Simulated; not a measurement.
Reactions of `C[O][In]([CH3])[F]`.

Program: an electronic-structure code. Geometries: PBE0-D4/def2-TZVP. ΔE: electronic, gas phase. CCSD(T)/CBS is the MP2 limit (def2-TZVPP, def2-QZVPP) plus CCSD(T) − MP2 in def2-TZVPP, frozen cores. This one scheme is used for every species, atoms too. For atomizations the MP2-based limit and the directly extrapolated one differ by several kJ/mol either way, and by 10 to 25 for some Ge, Se and Sn compounds, so smaller differences from it don't rank the levels. Functionals use def2-TZVPP. No spin–orbit coupling; open shells (•) take unrestricted orbitals. Spin–orbit coupling would lower the free atoms: a little for C, F, O; strongly for In. Elements past krypton have def2 core potentials. For Br, In, Se outer-core shells are correlated without core-valence functions, so the limit isn't a true one: a few kJ/mol of doubt a bond, and 10 to 20 or more in all where bonds break to atoms. Scalar relativity is left out up to krypton. One conformer a species, not always the lowest. Close contacts that the SMILES don't draw, and that count in the energies: O···In 2.38 Å in `[CH3][In]([F])[O][Si](O)(O)O`.

```csv
reaction,PBE0-D4 (kJ/mol),ωB97X-V (kJ/mol),PBE-D4 (kJ/mol),ωB97M-V (kJ/mol),CCSD(T)/CBS(def2) (kJ/mol)
`C[O][In]([CH3])[F]` + H–F → `[CH3][In]([F])[F]` + CH₃OH,-36,-40,-35,-38,-28
`C[O][In]([CH3])[F]` → 2 C• + F• + 6 H• + In• + O•,3863,3893,3952,3885,3904
`C[O][In]([CH3])[F]` + propane → `C[O][In]([CH3])[CH](C)C` + H–F,104,118,105,111,100
`C[O][In]([CH3])[F]` + `CNCNC` → `C[NH][In]([CH3])[F]` + `CNCOC`,14,14,16,13,15
`C[O][In]([CH3])[F]` + HCl → `C[O][In]([CH3])[Cl]` + H–F,-62,-52,-53,-56,-60
`C[O][In]([CH3])[F]` + orthosilicic acid → `[CH3][In]([F])[O][Si](O)(O)O` + CH₃OH,-46,-49,-40,-52,-53
`C[O][In]([CH3])[F]` + `[NH]1[AlH][SiH2]1` → `C[N]1[AlH][SiH2]1` + `[CH3][In]([OH])[F]`,-24,-19,-25,-20,-22
`C[O][In]([CH3])[F]` + H₂S → `C[O][In]([CH3])[SH]` + H–F,-28,-13,-20,-18,-24
`C[O][In]([CH3])[F]` + `N[SiH]([SeH])Br` → `[CH3][In]([F])[SeH]` + `CO[SiH](N)Br`,-129,-130,-117,-134,-127
`C[O][In]([CH3])[F]` + HCl → `C[O][In]([F])[Cl]` + CH₄,-107,-110,-103,-107,-105
```

Largest T1 diagnostic: 0.016, for `C[O][In]([F])[Cl]`.

Wall-clock times of runs on species here (2 to 20 atoms): PBE-D4/def2-TZVPP single point (23 runs), 0.2 to 11 s each on 2 to 4 threads, plus one NVIDIA H100 GPU for 3 of the runs; PBE0-D4/def2-TZVP vibrational analysis (19 runs), 1.2 s to 4.1 min each on 2 to 4 threads, plus one NVIDIA H100 GPU for 3 of the runs. They ran on various AMD EPYC, Arm Neoverse and Intel Xeon processors (where recorded). Some hosts and some GPUs were shared with other jobs. The program was a development build.
